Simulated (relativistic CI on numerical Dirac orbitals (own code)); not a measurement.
Method of calculation: Dirac-Coulomb-Breit CI, orbitals from a KLI potential per configuration, a model potential for QED, unscaled Slater integrals (own radial code, finite nucleus).

The strongest absorption lines from the ground level of an ion, among the configurations computed and to levels below about 40700 eV (vacuum wavelength in Å, gf): 0.3805 (0.73), 0.3806 (1.2), 0.3807 (1.6), 0.4144 (0.71), 0.5486 (4), 0.5491 (1.3), 1.0809 (0.77), 1.0964 (0.76).

Task: Which ion is it?
A. Lr XCVI
B. Rg CVI
C. Rg CIV
D. Rg CII

Result: C. Rg CIV has 8 electrons and the ground level 2s2 2p4 3P_2; the strongest line goes to 2s2 2p3 3d 3D°_3. The pattern of lines fixes the number of electrons, and along that sequence the line energies rise steadily with the charge (about as its square where n changes within one kind of shell, about linearly where n is kept but much faster in heavy ions where fine structure, which grows about as Z⁴, sets the gap, and irregularly where shells cross), which fixes Z. Configurations outside the model, such as inner-shell arrays, can give stronger lines. At this charge energies of transitions that change n are usually good to better than 1 %, and those within a shell (Δn = 0) to a few per cent.

LS names give the leading component of a level, which can be under half, so a name can repeat, a term be missing and a line seem to break the LS rules.

Time and hardware: the run behind this took 0.6 s on one thread (processor not recorded).
